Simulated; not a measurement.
Someone proposes this structure and relaxes it. Al(Et)3, reference geometry (rough xTB geometry).

```xyz
22

Al     0.0396     0.1040     0.3629
C      1.5965     0.6742    -0.7789
C      1.3286     0.7685    -2.2893
H      2.4227    -0.0359    -0.6148
H      1.9954     1.6395    -0.4329
H      0.6007     1.5500    -2.5011
H      0.9307    -0.1714    -2.6694
H      2.2409     0.9988    -2.8414
C     -1.8226    -0.2435    -0.3189
C     -2.3333     0.6880    -1.4303
H     -2.5038    -0.1640     0.5446
H     -1.9383    -1.2807    -0.6673
H     -1.7418     0.5694    -2.3360
H     -2.2662     1.7310    -1.1227
H     -3.3737     0.4737    -1.6781
C      0.3990    -0.1987     2.3175
C      0.8487    -1.6328     2.6526
H     -0.4897     0.0276     2.9262
H      1.1788     0.4901     2.6763
H      1.7652    -1.8819     2.1196
H      0.0871    -2.3543     2.3601
H      1.0354    -1.7517     3.7211
```
Charge 0, spin multiplicity 1.

**Question.** Describe the outcome of relaxing it with PBE0/def2-SVP, restricted.

**Answer.** After 65 energy evaluations the energy has fallen by 3.27 kcal/mol and the intended bonds are there, in a shape that is trigonal planar. The end point (C1): minimum.

Final distances Al1–C2 1.976 Å, Al1–C9 1.977 Å, Al1–C16 1.977 Å; angles at Al1 117, 118, 125°.

Bonds are judged by distance (1.2 times the sum of covalent radii, 1.32 for bridging hydrogen, 1.5 where pieces are held stiffly; atoms across a flat four-ring of two O, N, S or halogen bridges, and doubly bridged s-block atoms, are not joined).
